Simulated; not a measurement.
Harmonic frequencies (cm⁻¹) at PBE0-D4/def2-TZVP from the program: 81, 144, 195, 227, 403, 500, 503, 593, 638, 666, 677, 773, 790, 820, 860, 919, 936, 942, 952, 962, 977, 1043, 1055, 1108, 1155, 1243, 1257, 1439, 1459, 2202, 2208, 2214, 2219, 2219, 3047, 3073, 3076, 3125, 3126.

Which molecule is it?
A. `C=C([SiH3])C[SiH3]`
B. `[SiH3]C1C[SiH2]C1`
C. `C[SiH2]/C=C/[SiH3]`
D. `C=C([SiH3])[SiH2]C`

B.

Wall times of runs on species here: PBE0-D4/def2-TZVP vibrational analysis (4 runs), 2.7 to 4.7 min each. They ran on 4 threads of various Arm Neoverse and Intel Xeon processors. Shared hosts; development build.
